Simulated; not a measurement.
Reactions of `B[SiH2]O`.

Gas-phase electronic energies from the program, PBE0-D4/def2-TZVP geometries. CBS: MP2 limit from def2 TZ/QZ plus the TZ coupled-cluster correction, frozen cores. This one scheme is used for every species. Double bonds are as drawn, so ΔE can hold a change between cis and trans. Functionals use def2-TZVPP. For Ge outer-core shells are correlated without core-valence functions, which leaves a few kJ/mol of doubt a bond. Scalar relativity is left out up to krypton. One conformer a species, not always the lowest. Close contacts that the SMILES don't draw, and that count in the energies: H···B 1.28 Å in `B[SiH2]CB[SiH3]`.

| reaction | ωB97X-V (kJ/mol) | PBE-D4 (kJ/mol) |
| --- | --- | --- |
| `B[SiH2]O` + `CN([SiH2]F)[SiH2]Cl` → `BN(C)[SiH2]Cl` + `O[SiH2][SiH2]F` | -77 | -89 |
| `B[SiH2]O` + `OC(O)F` → `O[SiH2]OC(O)F` + BH₃ | -137 | -115 |
| `B[SiH2]O` + `O=COCS` → `O[SiH2]OCS` + `BC=O` | -89 | -90 |
| `B[SiH2]O` + `[SH][GeH3]` → `O[SiH2][S][GeH3]` + BH₃ | -93 | -87 |
| `B[SiH2]O` + `OCF` → `BOCF` + `O[SiH3]` | -160 | -152 |
| `B[SiH2]O` + `O/C=C/[SiH2]O` → `O[SiH2]/C=C\[SiH2]O` + `BO` | -217 | -214 |
| `B[SiH2]O` + `CB[SiH3]` → `B[SiH2]CB[SiH3]` + H₂O | 26 | -31 |
| `B[SiH2]O` + `C[SiH]1NCS1` → `CB[SiH2]O` + `C1N[SiH2]S1` | 2 | -2 |
| `B[SiH2]O` + `C=CCN[SiH3]` → `B[SiH2]N[SiH3]` + `C=CCO` | 40 | 38 |
| `B[SiH2]O` → `BO` + `[SiH2]` | 160 | 149 |

Q: Give the CCSD(T)/CBS values in the same order. (Best estimate.)

A: the program gave: -76, -138, -102, -99, -162, -229, 16, 4, 41, 150 kJ/mol.

Largest T1 diagnostic: 0.021, for `BC=O`.

Wall times of runs on species here (3 to 15 atoms): PBE-D4/def2-TZVPP single point (28 runs), 0.25 to 17 s each on 2 to 4 threads, plus one NVIDIA H100 GPU for 2 of the runs; PBE0-D4/def2-TZVP vibrational analysis (19 runs), 0.8 s to 4.2 min each on 2 to 4 threads. They ran on various AMD EPYC, Arm Neoverse and Intel Xeon processors (where recorded). Some hosts and some GPUs were shared, and the program was a development build.
